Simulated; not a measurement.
Consider the cleavage of the B–Si bond: `B[Si]1(O)CN1` + `CN[SiH3]` → `BN(C)[SiH3]` + `O[SiH]1CN1`.

Calculated with an electronic-structure code (gas phase, PBE0-D4/def2-TZVP geometries, no zero-point term in ΔE). CCSD(T)/CBS adds triple-zeta CCSD(T) − MP2 to the extrapolated MP2 energy (def2 sets, frozen cores). Functionals use def2-TZVPP. B3LYP here is the variant with VWN-RPA as its local correlation; programs differ in this. HSE06 is defined as in plane-wave codes. One conformer a species, not always the lowest.

```csv
level,ΔE (kJ/mol),difference from CCSD(T)/CBS
PBE-D4,-163.6,12.7
revPBE-D4,-161.6,14.7
BLYP-D4,-169.1,7.2
B3LYP-D4,-172.6,3.7
BHLYP-D4,-176.1,0.2
CAM-B3LYP-D4,-178.5,-2.2
r2SCAN,-170.2,6.1
B3LYP,-170.6,5.7
HSE06,-166.8,9.5
BHLYP,-175.0,1.3
RPA@PBE/def2-TZVPP,-175.7,0.6
MP2/def2-SVP,-197.0,-20.7
CCSD/def2-TZVPP,-175.7,0.6
SCS-MP2/def2-QZVPP,-181.4,-5.1
HF/CBS(def2),-171.5,4.8
MP2/CBS(def2),-183.8,-7.5
CCSD(T)/CBS,-176.3,0
```

(1) What do rigid-rotor, harmonic-oscillator terms from PBE0-D4/def2-TZVP frequencies (298.15 K, 1 bar) make of the CCSD(T)/CBS value? (Estimate.)

Largest T1 diagnostic among the species: 0.014.

Answers

(1) The calculation gave: ΔZPE = +2.7 kJ/mol, ΔH = -177.0 kJ/mol, ΔS = -23 J/(mol·K), ΔG = -170.2 kJ/mol.

Leaving LDA and LC-ωPBE aside and taking each functional with its dispersion term where it has one, the values, not all of them listed here, spread over 17.0 kJ/mol, from ωB97M-V to revPBE-D4. LDA lies −16.4 kJ/mol from PBE without D4. From BLYP to BHLYP (50 % exact exchange), in def2-TZVPP and without D4, ΔE moves by −9.0 kJ/mol. In def2-TZVPP, CCSD(T) changes the Hartree–Fock value by −6.5 kJ/mol (the triples alone add −1.8 kJ/mol) and MP2 changes it by −14.0 kJ/mol.

CCSD(T)/CBS has its own doubt, a few kJ/mol and more with outer-core shells, so smaller differences from it don't rank the levels.

Wall-clock times of runs on species here (9 to 12 atoms): LC-wPBE/def2-TZVPP single point (2 runs), 2.2 to 2.6 s each; PBE-D4/def2-TZVPP single point (4 runs), 2 to 4.6 s each; PBE0-D4/def2-TZVPP single point (4 runs), 2.2 to 5.5 s each; B3LYP-D4/def2-TZVPP single point (4 runs), 3.5 to 8 s each; MP2/def2-QZVPP single point (4 runs), 15 to 41 s each; PBE0-D4/def2-TZVP vibrational analysis (4 runs), 97 s to 3.8 min each. They ran on 2 to 4 threads of Arm Neoverse V2 (where recorded). Some hosts were shared, and the program was a development build.
